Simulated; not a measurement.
SiC₄N₄O₄⁺, that is Si(NCO)4 with one electron fewer. Total charge 1; doublet. Geometry r2SCAN-D4/def2-SVP, that of the neutral singlet; atoms count from 1.

Cartesian coordinates in Å:
```
Si 0.000 0.000 0.000
N -1.168 -0.250 1.203
C -1.987 -0.416 2.068
O -2.785 -0.578 2.907
N -0.404 -0.906 -1.375
C -0.674 -1.543 -2.359
O -0.938 -2.162 -3.314
N 1.518 -0.490 0.574
C 2.589 -0.855 0.980
O 3.632 -1.209 1.375
N 0.053 1.646 -0.403
C 0.072 2.814 -0.688
O 0.092 3.949 -0.966
```

Single mean-field runs in def2-TZVP are fitted with def2-universal-jkfit.

(1) Estimate the Mulliken populations from the PBE0/def2-TZVP orbitals of the program.

(2) Where does the spin sit?

(3) And the Mayer bond orders between heavy atoms (over 0.3)?

Results:

(1) 
| atom | charge (e) | spin (α − β) |
| --- | --- | --- |
| Si1 | 0.41 | -0.06 |
| N2 | -0.16 | 0.18 |
| C3 | 0.39 | -0.05 |
| O4 | -0.08 | 0.13 |
| N5 | -0.16 | 0.18 |
| C6 | 0.39 | -0.05 |
| O7 | -0.08 | 0.13 |
| N8 | -0.16 | 0.18 |
| C9 | 0.39 | -0.05 |
| O10 | -0.08 | 0.13 |
| N11 | -0.16 | 0.18 |
| C12 | 0.39 | -0.05 |
| O13 | -0.08 | 0.13 |
Mulliken values depend strongly on the basis.

(2) Summed by element: Si -0.06, N 0.73, C -0.18, O 0.51, of 1 unpaired in all. Largest on single atoms: N2 0.18, N8 0.18, N5 0.18.

(3) Si1–N2 1.17 (1.70 Å); Si1–N5 1.17 (1.70 Å); Si1–N8 1.17 (1.70 Å); Si1–N11 1.17 (1.70 Å); N2–C3 1.90 (1.20 Å); C3–O4 2.17 (1.17 Å); N5–C6 1.90 (1.20 Å); C6–O7 2.17 (1.17 Å); N8–C9 1.90 (1.20 Å); C9–O10 2.17 (1.17 Å); N11–C12 1.90 (1.20 Å); C12–O13 2.17 (1.17 Å).
